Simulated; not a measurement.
The numbers below are computed, except where a source is named.
All-electron atom: Db2+ in [Rn] 5f14 6d2 7s1.

Code: a radial shooting solver on a logarithmic mesh with Libxc functionals. Model: scalar-relativistic Kohn-Sham, LDA (Slater exchange, Perdew-Wang correlation), spin-polarised, spherical densities, finite nucleus; open shells are filled with parallel spins first (spin-orbit coupling, left out, can overturn this in heavy ions); Fermi nuclear charge, rms radius 5.96 fm (estimated from 0.836 A^(1/3) + 0.57 fm).

Energy parts (Ry):
| part | energy |
|---|---|
| total | -78857.4614 |
| kinetic | 99210.2634 |
| electron-nucleus | -205464.8000 |
| Hartree | 28565.9073 |
| exchange-correlation | -1168.8321 |

Orbitals (lengths in bohr, moments of r in powers of bohr; r(90%) holds 90 % of the orbital's charge):
| orbital | occ. | eigenvalue (Ry) | r(90%) |
|---|---|---|---|
| 1s up | 1 | -11872.29 | 0.0208 |
| 1s down | 1 | -11872.29 | 0.0208 |
| 2s up | 1 | -2344.227 | 0.0730 |
| 2s down | 1 | -2344.224 | 0.0730 |
| 2p up | 3 | -1838.610 | 0.0743 |
| 2p down | 3 | -1838.607 | 0.0743 |
| 3s up | 1 | -617.0908 | 0.177 |
| 3s down | 1 | -617.0892 | 0.177 |
| 3p up | 3 | -480.7092 | 0.192 |
| 3p down | 3 | -480.7076 | 0.192 |
| 3d up | 5 | -385.9621 | 0.181 |
| 3d down | 5 | -385.9598 | 0.181 |
| 4s up | 1 | -170.0764 | 0.368 |
| 4s down | 1 | -170.0734 | 0.368 |
| 4p up | 3 | -125.7938 | 0.409 |
| 4p down | 3 | -125.7907 | 0.409 |
| 4d up | 5 | -89.70971 | 0.431 |
| 4d down | 5 | -89.70621 | 0.431 |
| 4f up | 7 | -54.39456 | 0.429 |
| 4f down | 7 | -54.39136 | 0.429 |
| 5s up | 1 | -41.78916 | 0.725 |
| 5s down | 1 | -41.78301 | 0.725 |
| 5p up | 3 | -27.30534 | 0.836 |
| 5p down | 3 | -27.29938 | 0.836 |
| 5d up | 5 | -14.61086 | 0.977 |
| 5d down | 5 | -14.60364 | 0.977 |
| 6s up | 1 | -7.49094 | 1.57 |
| 6s down | 1 | -7.45435 | 1.57 |
| 6p up | 3 | -4.04326 | 2.03 |
| 6p down | 3 | -3.97085 | 2.01 |
| 5f up | 7 | -3.03649 | 1.40 |
| 5f down | 7 | -3.01497 | 1.39 |
| 7s up | 1 | -1.59680 | 3.88 |
| 7s down | 0 | -1.45772 | 3.97 |
| 6d up | 2 | -1.44662 | 3.25 |
| 6d down | 0 | -1.31946 | 3.26 |

The highest occupied level is 6d up at -19.682 eV. The configuration is held as typed, so some empty levels lie below it. The density falls to 0.001 e/bohr^3 at r = 4.08 bohr.

Run time: the run behind this needed 0.37 s of wall time on one thread (processor not recorded).
